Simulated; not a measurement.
`CCOB(F)Cl` + H₂ → `COB(F)Cl` + CH₄ at 500 K and 1 bar (hydrogenolysis of a C–C bond).

Calculated with an electronic-structure code (gas phase, PBE0-D4/def2-TZVP geometries, no zero-point term in ΔE). CBS: MP2 limit from def2 TZ/QZ plus the TZ coupled-cluster correction, frozen cores. This one scheme is used for every species. Each species was taken in one conformer, which may not be the lowest.

```csv
species,CCSD(T)/CBS energy (Eh),H − E (kJ/mol),S (J/(mol·K))
`CCOB(F)Cl`,-738.80871,255.3,413.4
H₂,-1.17544,41.0,145.5
`COB(F)Cl`,-699.54205,171.8,384.8
CH₄,-40.46206,135.6,206.8
```

H − E and S are ideal-gas, rigid-rotor, harmonic terms from PBE0-D4/def2-TZVP, for one conformer and one mirror image of each species. For small species the MP2-based limit differs from directly extrapolated CCSD(T) by up to some mEh (0.8 for H₂); such offsets cancel only in part. 1 Eh = 2625.50 kJ/mol, R = 8.31446 J/(mol·K).

Problem. By hand: ΔE, ΔH, ΔS and ΔG.

Solution. ΔE = (-699.54205) + (-40.46206) − (-738.80871) − (-1.17544) = -0.01996 Eh = -52.4 kJ/mol. Δ(H − E) = 171.8 + 135.6 − 255.3 − 41.0 = 11.1, so ΔH = -41.3 kJ/mol. ΔS = 384.8 + 206.8 − 413.4 − 145.5 = 32.7 J/(mol·K). ΔG = -41.3 − 500 × (32.7)/1000 = -57.6 kJ/mol.

Problem. By hand: the equilibrium constant, and the temperature at which ΔG would vanish if ΔH and ΔS stayed fixed.

Solution. log₁₀ K = −ΔG/(RT ln 10) = 6.0. ΔH and −TΔS have one sign here, so there is no such temperature.

TΔS isn't small against ΔH here. A doubt of 5 kJ/mol in ΔE shifts log₁₀ K by 0.5 here. Other conformers and mirror images would add mixing entropy, several J/(mol·K) or more a flexible species. Modes under 60 cm⁻¹, often nearly free rotors, make the harmonic entropy too high. These are equilibria of isolated gas molecules and say nothing of rates. Largest T1 diagnostic: 0.012 (customary marks: 0.02 for closed shells, 0.045 for open ones).

Wall times of runs on species here (2 to 11 atoms): PBE0-D4/def2-TZVP relaxation (4 runs), 0.15 to 32 s each; PBE0-D4/def2-TZVP vibrational analysis (4 runs), 0.15 s to 2.6 min each. They ran on 2 to 4 threads of AMD EPYC 7B13 (where recorded). Some hosts were shared, so the times are rough. The program was a development build.
